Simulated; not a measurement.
Reactions of C4H3F3 (`CC#CC(F)(F)F`).

Gas-phase electronic energies from the program, PBE0-D4/def2-TZVP geometries. CCSD(T)/CBS adds triple-zeta CCSD(T) − MP2 to the extrapolated MP2 energy (def2 sets, frozen cores). This one scheme is used for every species. Functionals use def2-TZVPP. Elements past krypton have def2 core potentials. For Ge, Sn outer-core shells are correlated without core-valence functions, which leaves a few kJ/mol of doubt a bond. Scalar relativity is left out up to krypton. Each species was taken in one conformer, which may not be the lowest.

```tsv
reaction	B2PLYP (kJ/mol)	CCSD(T)/CBS(def2) (kJ/mol)
`CC#CC(F)(F)F` + H₂ → `C#CC` + `FC(F)F`	-60	-59
`CC#CC(F)(F)F` + `[OH][SnH2][F]` → `[F][SnH2][O]C(F)(F)F` + `C#CC`	-23	-27
`CC#CC(F)(F)F` + `CNCN` → `CNCNC` + `C#CC(F)(F)F`	66	62
`CC#CC(F)(F)F` + H₂O → `CC#CO` + `FC(F)F`	62	72
`CC#CC(F)(F)F` + `N[BH][GeH3]` → `CN[BH][GeH3]` + `C#CC(F)(F)F`	66	60
```

Largest T1 diagnostic: 0.014, for `[OH][SnH2][F]`.

Wall-clock times of runs on species here: PBE0-D4/def2-TZVP vibrational analysis (10 runs), 0.15 s to 2.9 min each. They ran on 2 to 4 threads of various AMD EPYC, Arm Neoverse and Intel Xeon processors (where recorded). Some shared hosts; development build.
